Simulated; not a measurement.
**Nudged elastic band run: AsH₄Si, charge -1**

Input file:

```yaml
crystal:
  periodic: [false, false, false]
  atoms:
    - { symbol: Si, position_ang: [0.005668, -1.232229, 0.44905] }
    - { symbol: As, position_ang: [-0.036266, 1.126832, -0.406659] }
    - { symbol: H, position_ang: [1.094051, -1.599756, -0.591285] }
    - { symbol: H, position_ang: [-1.142391, -1.621785, -0.516538] }
    - { symbol: H, position_ang: [1.132004, 1.647851, 0.453158] }
    - { symbol: H, position_ang: [-1.053066, 1.679086, 0.612285] }
total_charge: -1
basis:
  gaussian: { orbitals: def2-SVPD }
hamiltonian:
  xc: b3lyp
  dispersion: d4
neb:
  order_check: false
  images: 5
  f_tol: 0.03
  max_iterations: 60
  initial_path: idpp
  spring: 50.0
  final_atoms:
    - { symbol: Si, position_ang: [0.40005272, -1.15129597, -0.70540612] }
    - { symbol: As, position_ang: [-0.2662961, 1.22616358, -0.38070092] }
    - { symbol: H, position_ang: [0.53052788, -1.51772842, 0.78722882] }
    - { symbol: H, position_ang: [-1.07894154, -1.59205689, -0.78719324] }
    - { symbol: H, position_ang: [1.12556841, 1.76554446, -0.00929317] }
    - { symbol: H, position_ang: [-0.71091137, 1.26937224, 1.09537563] }
```

Run as:

```bash
$ dft run input.yaml --threads 2 --pin off --max-ram 3072MiB --backend cpu --events-out ev --progress --plain --runs-dir out
```

Output, in part (warnings, iteration lines, the closing report on the highest movable image, with atoms numbered from 0):

```
NEB end point (image 0): max|allowed force component| = 9.225e-4 eV/Å (the criterion of neb.relax_end_points is 1.000e-2)
NEB end point (image 6): max|allowed force component| = 1.071e-2 eV/Å (the criterion of neb.relax_end_points is 1.000e-2)
NEB iter   1: max|band force component| = 1.045e0 eV/Å  barrier→ = 1.7446 eV  barrier← = 1.7536 eV  Δτ_max = 0.2000 Å  (172 SCF iters)
NEB iter   2: max|band force component| = 6.540e-1 eV/Å  barrier→ = 1.5035 eV  barrier← = 1.5125 eV  Δτ_max = 0.1456 Å  (142 SCF iters)
NEB iter   3: max|band force component| = 5.422e-1 eV/Å  barrier→ = 1.4915 eV  barrier← = 1.5005 eV  Δτ_max = 0.1667 Å  (142 SCF iters)
NEB iter   4: max|band force component| = 1.512e0 eV/Å  barrier→ = 1.2306 eV  barrier← = 1.2396 eV  CI = image 3  Δτ_max = 0.1978 Å  (135 SCF iters)
NEB iter   5: max|band force component| = 3.656e-1 eV/Å  barrier→ = 1.4094 eV  barrier← = 1.4184 eV  CI = image 3  Δτ_max = 0.1074 Å  (133 SCF iters)
NEB iter   6: max|band force component| = 2.594e-1 eV/Å  barrier→ = 1.3732 eV  barrier← = 1.3822 eV  CI = image 3  Δτ_max = 0.1992 Å  (137 SCF iters)
NEB iter   7: max|band force component| = 1.936e-1 eV/Å  barrier→ = 1.3356 eV  barrier← = 1.3446 eV  CI = image 3  Δτ_max = 0.1975 Å  (139 SCF iters)
NEB iter   8: max|band force component| = 1.741e-1 eV/Å  barrier→ = 1.3258 eV  barrier← = 1.3349 eV  CI = image 3  Δτ_max = 0.2000 Å  (141 SCF iters)
NEB iter   9: max|band force component| = 1.442e-1 eV/Å  barrier→ = 1.3247 eV  barrier← = 1.3338 eV  CI = image 3  Δτ_max = 0.0991 Å  (128 SCF iters)
NEB iter  10: max|band force component| = 2.066e-1 eV/Å  barrier→ = 1.3237 eV  barrier← = 1.3327 eV  CI = image 3  Δτ_max = 0.0443 Å  (126 SCF iters)
NEB iter  11: max|band force component| = 5.146e-2 eV/Å  barrier→ = 1.3235 eV  barrier← = 1.3325 eV  CI = image 3  Δτ_max = 0.0159 Å  (124 SCF iters)
NEB iter  12: max|band force component| = 2.706e-2 eV/Å  barrier→ = 1.3235 eV  barrier← = 1.3325 eV  CI = image 3  Δτ_max = 0.0000 Å  (240 SCF iters)
Total energy: -68775.19839265 eV, -2527.4419234260 hartree
Atom 0 at    -0.053020    -1.023284    -0.359512 Å, force     0.005674    -0.007092     0.012697 eV/Å
Atom 1 at    -0.431737     1.208853    -0.039958 Å, force    -0.000117     0.004701    -0.002987 eV/Å
Atom 2 at     0.954620    -1.882908     0.326112 Å, force    -0.006794     0.006532    -0.007278 eV/Å
Atom 3 at    -0.933359    -1.651784    -1.379514 Å, force     0.000940    -0.001685    -0.003825 eV/Å
Atom 4 at     0.963971     1.910289    -0.050459 Å, force    -0.000238    -0.001215    -0.000868 eV/Å
Atom 5 at    -0.500475     1.438833     1.503343 Å, force     0.000536    -0.001241     0.002260 eV/Å
Dipole moment:    -0.088766     0.697632     0.127127 e Å
```

It converged. Beside the main top the profile has a ripple of under 15 meV (maxima at images 1, 3), which may be a very shallow well or noise. Neighbouring images differ by up to 1.3 eV, so the band resolves the path poorly. Another band between the same ends (5 images) ends at a top of the same energy, where a vibrational analysis finds 1 clearly imaginary mode. Limits of this set-up: the dipole of an ion depends on the origin.

Final band (atoms are numbered from 1 in the order of the input):

| image | path coordinate (Å) | energy (kcal/mol) | height of Si1 over the plane of its neighbours (Å) |
| --- | --- | --- | --- |
| 0 | 0.00 | 0.0 | -0.98 |
| 1 | 1.32 | 0.4 | -0.96 |
| 2 | 2.63 | 0.2 | -0.95 |
| 3 | 3.95 | 30.5 | 0.00 |
| 4 | 4.39 | 13.8 | 0.49 |
| 5 | 4.83 | 1.0 | 0.85 |
| 6 | 5.27 | -0.2 | 0.93 |

Time of the run: 110 s on 2 threads of Arm Neoverse V1, on a shared host, peak memory 0.19 GiB.
